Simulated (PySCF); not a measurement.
C₃H₅BF₃N.
Cartesian coordinates in Å at the GFN2-xTB level; atoms count from 1:
```xyz
13
C3H5BF3N angstrom
B      2.6015    0.5558    0.6940
N      1.3053    0.0623    0.2769
C      0.2813   -0.3458   -0.0592
C     -1.0007   -0.8544   -0.4767
C     -2.1275    0.1180   -0.1208
F     -3.3122   -0.3660   -0.5188
F     -2.2163    0.3312    1.1941
F     -1.9757    1.3069   -0.7089
H      3.2498    0.6470   -0.3004
H      2.3903    1.6084    1.2071
H      3.0253   -0.2537    1.4573
H     -1.0151   -1.0019   -1.5617
H     -1.2105   -1.8073    0.0206
```

The closed-shell SCF was solved with PySCF and density fitting under several settings on one GFN2-xTB geometry (grid level 2 and gas phase unless stated).

```json
{"settings": "PBE0/pcSseg-1", "basis functions": "161", "SCF cycles": "14", "E (Eh)": "-495.8653", "HOMO (eV)": "-8.04", "LUMO (eV)": "-1.17", "dipole (D)": "5.80"}
{"settings": "PBE0/def2-SVPD", "basis functions": "209", "SCF cycles": "14", "E (Eh)": "-495.5652", "HOMO (eV)": "-8.03", "LUMO (eV)": "-1.21", "dipole (D)": "5.69"}
{"settings": "WP04/pcSseg-1, level shift 0.3 Eh, fitting basis def2-universal-jkfit", "basis functions": "161", "SCF cycles": "14", "E (Eh)": "-506.2196", "HOMO (eV)": "-9.24", "LUMO (eV)": "-3.49", "dipole (D)": "5.65"}
```

Task: Estimate the rows for these settings: (1) X3LYP/pcSseg-1, fitting basis def2-universal-jkfit; (2) PBE0/ANO-RCC-VDZP; (3) PBE0/6-311+G(2d,p).

Result: 
```
                                          settings  basis functions  SCF cycles     E (Eh)  HOMO (eV)  LUMO (eV)  dipole (D)
X3LYP/pcSseg-1, fitting basis def2-universal-jkfit              161          11  -496.2182      -7.89      -1.31        5.79
                                 PBE0/ANO-RCC-VDZP              137          14  -496.0623      -7.99      -1.15        5.61
                                PBE0/6-311+G(2d,p)              246          14  -496.0640      -8.03      -1.20        5.75
```

Task: Over all rows, what range does the HOMO–LUMO gap span?

Result: From 5.75 eV (WP04/pcSseg-1, level shift 0.3 Eh, fitting basis def2-universal-jkfit) to 6.87 eV (PBE0/pcSseg-1). The functional of the narrowest has 12 % exact exchange, that of the widest 25 % exact exchange.

Task: Compare two rows with the functional PBE0: PBE0/6-311+G(2d,p) and PBE0/def2-SVPD. Which energy is lower, and by how much?

Result: PBE0/6-311+G(2d,p) (246 functions) lies 0.4988 Eh or 313 kcal/mol below PBE0/def2-SVPD (209 functions).

Cycle counts include a coarse-grid stage where the run had one. All basis functions are spherical, in the Pople sets too. WP04 was designed for NMR shieldings or shifts; total energies of different functionals aren't comparable. ANO-RCC sets were contracted for a scalar-relativistic Hamiltonian, but ran non-relativistically here.

Wall-clock times with 13 atoms in the input: X3LYP/pcSseg-1 NMR shielding, 32 s; WP04/pcSseg-1 NMR shielding, 37 s; PBE0/pcSseg-1 NMR shielding, 38 s; PBE0/ANO-RCC-VDZP NMR shielding, 50 s; PBE0/6-311+G(2d,p) NMR shielding, 62 s; TDDFT PBE0/def2-SVPD, 62 s. They ran on one thread of Arm Neoverse N1. This isn't a like-for-like benchmark. The hosts were shared, so the times are rough.
